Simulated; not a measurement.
Reactions of BH5OSeSn, SMILES `O[B]([SeH])[SnH3]`.

Gas-phase electronic energies from the program, PBE0-D4/def2-TZVP geometries. CCSD(T)/CBS adds triple-zeta CCSD(T) − MP2 to the extrapolated MP2 energy (def2 sets, frozen cores). This one scheme is used for every species, atoms too. For atomizations the MP2-based limit and the directly extrapolated one differ by several kJ/mol either way, and by 10 to 25 for some Ge, Se and Sn compounds, so smaller differences from it don't rank the levels. Open shells (•) are unrestricted, without spin–orbit coupling. Spin–orbit coupling would lower the free atoms: a little for B, O; clearly for Se; strongly for Sn. Elements past krypton have def2 core potentials. Bonds to Se, Sn are less sure, by a few kJ/mol each and by 10 to 20 or more in all where they break to atoms, as the def2 sets lack core-valence functions. Scalar relativity is left out up to krypton. Each species was taken in one conformer, which may not be the lowest.

Order these by ΔE at CCSD(T)/CBS, lowest first. (Estimate.)
A. `O[B]([SeH])[SnH3]` + `C=C` → `C=CB(O)[SeH]` + `[SnH4]`
B. `O[B]([SeH])[SnH3]` + NH₃ → `NB(O)[SeH]` + `[SnH4]`
C. `O[B]([SeH])[SnH3]` → B• + 5 H• + O• + Se• + Sn•
D. `O[B]([SeH])[SnH3]` + CH₄ → `CB(O)[SeH]` + `[SnH4]`

B (-0.92 eV), A (-0.15 eV), D (-0.01 eV), C (+28.28 eV).

Largest T1 diagnostic: 0.014, for B•.

Wall times of runs on species here (4 to 10 atoms): PBE0-D4/def2-TZVP relaxation (8 runs), 0.85 to 49 s each; PBE0-D4/def2-TZVP vibrational analysis (7 runs), 1.7 s to 2.7 min each. They ran on 2 to 4 threads of various AMD EPYC, Arm Neoverse and Intel Xeon processors (where recorded). Some hosts were shared, and the program was a development build.
